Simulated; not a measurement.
The numbers below are computed, except where a source is named.
Species: Fl. Configuration: [Rn] 5f14 6d10 7s2 7p2 (a chosen configuration; the ground configuration is not known).

Code: a radial shooting solver on a logarithmic mesh with Libxc functionals. Model: Dirac Kohn-Sham, revPBE, spin-unpolarised, spherical densities, finite nucleus; open shells fill j = l - 1/2 first; Fermi nuclear charge, rms radius 6.1 fm (estimated from 0.836 A^(1/3) + 0.57 fm).

Energy parts (eV):
| part | energy |
|---|---|
| total | -1353691.33 |
| kinetic | 1973447.12 |
| electron-nucleus | -3786859.24 |
| Hartree | 479603.95 |
| exchange-correlation | -19883.15 |

Orbitals (lengths in bohr, moments of r in powers of bohr; <r^-3> diverges for s and p1/2; r(90%) holds 90 % of the orbital's charge):
\begin{tabular}{lrrrrrr}
orbital & occ. & eigenvalue (eV) & <r^2> & <r^-3> & <r^4> & r(90%) \\ \hline
1s1/2 & 2 & -200921.1 & 0.0001322 & - & 5.567e-08 & 0.0182 \\
2s1/2 & 2 & -41182.68 & 0.001869 & - & 6.573e-06 & 0.0631 \\
2p1/2 & 2 & -40229.41 & 0.001187 & - & 3.360e-06 & 0.0528 \\
2p3/2 & 4 & -28216.61 & 0.002335 & 79450 & 0.00001081 & 0.0713 \\
3s1/2 & 2 & -11078.16 & 0.01242 & - & 0.0002384 & 0.154 \\
3p1/2 & 2 & -10589.48 & 0.01077 & - & 0.0001901 & 0.146 \\
3p3/2 & 4 & -7676.433 & 0.01675 & 21790 & 0.0004403 & 0.180 \\
3d3/2 & 4 & -6889.924 & 0.01222 & 3954 & 0.0002636 & 0.159 \\
3d5/2 & 6 & -6404.098 & 0.01373 & 2586 & 0.0003246 & 0.167 \\
4s1/2 & 2 & -3190.648 & 0.05585 & - & 0.004468 & 0.319 \\
4p1/2 & 2 & -2946.289 & 0.05390 & - & 0.004261 & 0.316 \\
4p3/2 & 4 & -2111.635 & 0.07779 & 6446 & 0.008738 & 0.377 \\
4d3/2 & 4 & -1727.553 & 0.07358 & 1148 & 0.008215 & 0.373 \\
4d5/2 & 6 & -1595.505 & 0.08029 & 722.6 & 0.009727 & 0.389 \\
4f5/2 & 6 & -1092.181 & 0.06831 & 197.8 & 0.007840 & 0.370 \\
4f7/2 & 8 & -1053.108 & 0.07123 & 178.4 & 0.008479 & 0.377 \\
5s1/2 & 2 & -840.5538 & 0.2148 & - & 0.06397 & 0.616 \\
5p1/2 & 2 & -729.5531 & 0.2216 & - & 0.06904 & 0.629 \\
5p3/2 & 4 & -487.8016 & 0.3156 & 1861 & 0.1398 & 0.750 \\
5d3/2 & 4 & -325.0845 & 0.3532 & 301.4 & 0.1818 & 0.803 \\
5d5/2 & 6 & -291.2918 & 0.3856 & 185.6 & 0.2169 & 0.840 \\
6s1/2 & 2 & -157.8530 & 0.8747 & - & 1.067 & 1.24 \\
6p1/2 & 2 & -116.7115 & 0.9883 & - & 1.391 & 1.33 \\
5f5/2 & 6 & -98.3206 & 0.5151 & 38.56 & 0.4348 & 0.999 \\
5f7/2 & 8 & -90.9520 & 0.5398 & 34.17 & 0.4793 & 1.02 \\
6p3/2 & 4 & -64.2149 & 1.527 & 376.4 & 3.380 & 1.66 \\
6d3/2 & 4 & -16.9874 & 2.578 & 39.81 & 11.11 & 2.23 \\
7s1/2 & 2 & -13.1277 & 5.524 & - & 47.41 & 3.22 \\
6d5/2 & 6 & -12.7321 & 3.027 & 22.53 & 15.83 & 2.43 \\
7p1/2 & 2 & -4.8354 & 9.266 & - & 153.3 & 4.30 \\
7p3/2 & 0 & -1.3409 & 24.86 & 16.64 & 1219 & 7.26 \\
\end{tabular}

The highest occupied level is 7p1/2 at -4.835 eV. The electron density at the nucleus is 4.199e+07 e/bohr^3. Summed over all electrons, <r^2> = 83.71 bohr^2, which gives a Langevin (diamagnetic) susceptibility term of -66.3 x 10^-6 cm^3/mol.

Time and hardware: the calculation behind this took 0.31 s of wall time on one thread (processor not recorded).
